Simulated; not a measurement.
C4H8Si can be A, `C#C[SiH2]CC`, or B, `C=C=C[SiH2]C`.

Program: an electronic-structure code. Geometries: PBE0-D4/def2-TZVP. ΔE: electronic, gas phase. CCSD(T)/CBS is the MP2 limit (def2-TZVPP, def2-QZVPP) plus CCSD(T) − MP2 in def2-TZVPP, frozen cores. DFT in def2-TZVPP. B3LYP here is the variant with VWN-RPA as its local correlation; programs differ in this. One conformer a species, not always the lowest.

**Question.** Which is lower in electronic energy at CCSD(T)/CBS, and by how much? (Best estimate.)

**Answer.** The calculation gave: B, by 0.4 kcal/mol. So small a gap doesn't settle the order.

**Question.** Give E(B) − E(A) in kcal/mol with MP2/def2-TZVPP, HF/def2-TZVPP, r2SCAN-D4, ωB97M-V, B3LYP, CCSD(T)/def2-TZVPP, B3LYP-D4. (Estimate.)

**Answer.** Computed: MP2/def2-TZVPP 1.9, HF/def2-TZVPP -0.5, r2SCAN-D4 -6.4, ωB97M-V -3.2, B3LYP -5.1, CCSD(T)/def2-TZVPP -0.6, B3LYP-D4 -5.3. The order is the other way round with MP2/def2-TZVPP.

Largest T1 diagnostic: 0.012.

From PBE to PBE0 (25 % exact exchange), in def2-TZVPP and without D4, E(B) − E(A) moves by +1.4 kcal/mol.

Wall-clock times of runs on species here (13 atoms): PBE0-D4/def2-TZVPP single point (2 runs), 2.7 to 3.1 s each; CCSD(T)/def2-TZVPP single point (2 runs), 2.1 to 3.2 min each. They ran on 4 threads of AMD EPYC 7B13 or Arm Neoverse V2. The hosts were shared, and the program was a development build.
